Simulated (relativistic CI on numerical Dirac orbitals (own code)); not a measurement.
# Energy levels of Fr LXI

Computed by Dirac-Coulomb-Breit CI, orbitals from a KLI potential per configuration, model QED (radiative potential, 1s self-energy scaled to tabulated hydrogen-like ionisation energies), unscaled Slater integrals (own radial code, finite nucleus).

Configuration list (outside the closed core [Ne]): 3s2 3p6 3d9, 3s2 3p5 3d10, 3s 3p6 3d10, 3s2 3p6 3d8 4s, 3s2 3p6 3d8 4p, 3s2 3p4 3d10 4s, 3s2 3p6 3d8 4d, 3s2 3p4 3d10 4p, 3s2 3p5 3d9 4s, 3s2 3p6 3d8 4f, 3s2 3p4 3d10 4d, 3s2 3p5 3d9 4p, 3s 3p5 3d10 4s, 3s2 3p6 3d7 4s2, 3s 3p5 3d10 4p, 3s2 3p5 3d9 4d, 3s2 3p6 3d7 4s 4p, 3s 3p6 3d9 4s, 3s 3p5 3d10 4d, 3s2 3p5 3d9 4f, 3s2 3p6 3d8 5s, 3p6 3d10 4s, 3s2 3p6 3d7 4p2, 3s2 3p6 3d7 4s 4d, 3s2 3p6 3d8 5p, 3s2 3p5 3d8 4s2, 3s 3p6 3d9 4p, 3p6 3d10 4p, 3s2 3p6 3d7 4p 4d, 3s2 3p6 3d8 5d, 3s2 3p6 3d8 5f, 3s2 3p5 3d8 4s 4p, 3s2 3p6 3d8 5g, 3p6 3d10 4d, 3s 3p6 3d9 4d, 3s2 3p6 3d7 4d2. Levels of other configurations are missing.

```tsv
No.	Configuration	Term	J	E (Ry)	%	Next component (%)	Landé g
41	3d8(1D) 4p	2P°	1/2	206.553	60	25 2S°	0.998
42	3d8(3P) 4p	2P°	3/2	206.628	52	27 2D°	1.204
43	3d8(1S) 4p	2P°	3/2	208.339	53	16 2D°	1.329
44	3d8(3F) 4p	4G°	5/2	208.901	46	37 2F°	0.772
45	3d8(3F) 4p	2D°	3/2	209.332	40	30 4F°	0.830
46	3d8(1S) 4p	2P°	1/2	211.293	56	31 4D°	0.654
47	3d8(3F) 4p	4G°	9/2	215.997	68	25 2G°	1.154
48	3d8(3F) 4p	4D°	5/2	216.052	45	35 2F°	1.111
49	3d8(3F) 4p	4F°	7/2	216.156	57	18 2G°	1.145
50	3d8(3F) 4p	4D°	3/2	216.180	48	44 2D°	0.949
51	3d8(3P) 4p	4P°	5/2	216.809	45	21 2D°	1.262
52	3d8(3P) 4p	4D°	7/2	216.911	45	26 2G°	1.181
53	3d8(3P) 4p	2P°	3/2	217.072	34	34 2D°	1.057
54	3d8(3P) 4p	2P°	1/2	217.135	39	33 4D°	0.807
55	3d8(1G) 4p	2H°	11/2	217.161	84	16 4G°	1.105
56	3d8(1G) 4p	2F°	5/2	217.290	81	14 2D°	0.900
57	3d8(3P) 4p	2P°	1/2	217.520	44	26 4P°	1.348
58	3d8(3P) 4p	4D°	5/2	217.543	57	32 2D°	1.296
59	3d8(1G) 4p	2G°	7/2	217.553	48	39 2F°	1.031
60	3d8(3P) 4p	4S°	3/2	217.755	40	33 2D°	1.466
61	3d8(1G) 4p	2G°	9/2	217.757	69	21 2H°	1.076
62	3d8(3F) 4d	4P	5/2	218.706	38	29 4D	1.348
63	3d8(3F) 4d	4D	7/2	218.999	32	31 4F	1.210
64	3d8(3F) 4d	2H	11/2	219.065	46	30 4H	1.083
65	3d8(3F) 4d	4G	9/2	219.284	32	31 2G	1.131
66	3d8(1D) 4d	2D	3/2	219.677	48	23 4D	1.050
67	3d8(1D) 4d	2F	5/2	219.778	40	19 2D	1.068
68	3d8(1D) 4d	2G	7/2	220.105	42	27 2F	1.026
69	3d8(1D) 4d	2P	1/2	220.210	36	34 4P	1.513
70	3s2 3p5 3d9 4s	4F°	9/2	221.756	99	1 3s2 3p6 3d8 4p 4F°	1.317
71	3d8(1S) 4d	2D	3/2	221.871	57	23 4F	0.830
72	3s2 3p5 3d9 4s	2F°	7/2	222.193	72	27 4F°	1.152
73	3d8(3F) 4d	4H	13/2	222.762	84	16 2I	1.193
74	3d8(3F) 4d	2P	3/2	222.834	54	24 2D	1.191
75	3s2 3p5 3d9 4s	2D°	5/2	222.845	51	39 4P°	1.339
76	3d8(3F) 4d	2F	7/2	222.862	54	30 4D	1.180
77	3s2 3p5 3d9 4s	2D°	3/2	222.984	54	30 2P°	1.012
78	3d8(3F) 4d	4G	11/2	223.020	67	31 2H	1.196
79	3d8(3F) 4d	4F	9/2	223.267	47	45 2G	1.190
80	3d8(3F) 4d	2D	5/2	223.488	51	20 2F	1.184
81	3d8(1D) 4d	2F	7/2	223.759	53	29 4D	1.182
82	3d8(1D) 4d	2G	9/2	224.028	46	46 4F	1.185
83	3d8(3P) 4d	2P	1/2	224.141	51	30 2S	1.266
84	3d8(1D) 4d	2P	3/2	224.257	49	29 2D	1.190
85	3s2 3p5 3d9 4s	4D°	7/2	224.258	75	21 2F°	1.347
```

Energies count from the lowest computed level; ° marks odd parity. Percentages are summed over parent terms; the parents shown are those of the largest component, closed shells are left out there.

The mean weight of the leading LS term, summed over parents, in these 45 levels is 53 %, and that of the leading jj configuration (from the same eigenvectors) 99 %, so jj coupling describes them better and the LS labels are nominal.

At this charge energies of transitions that change n are usually good to better than 1 %, and those within a shell (Δn = 0) to a few per cent.

LS names give the leading component of a level, which can be under half, so a name can repeat, a term be missing and a line seem to break the LS rules.

Run time: the run behind this took 5.9 s of wall time on one thread (processor not recorded).
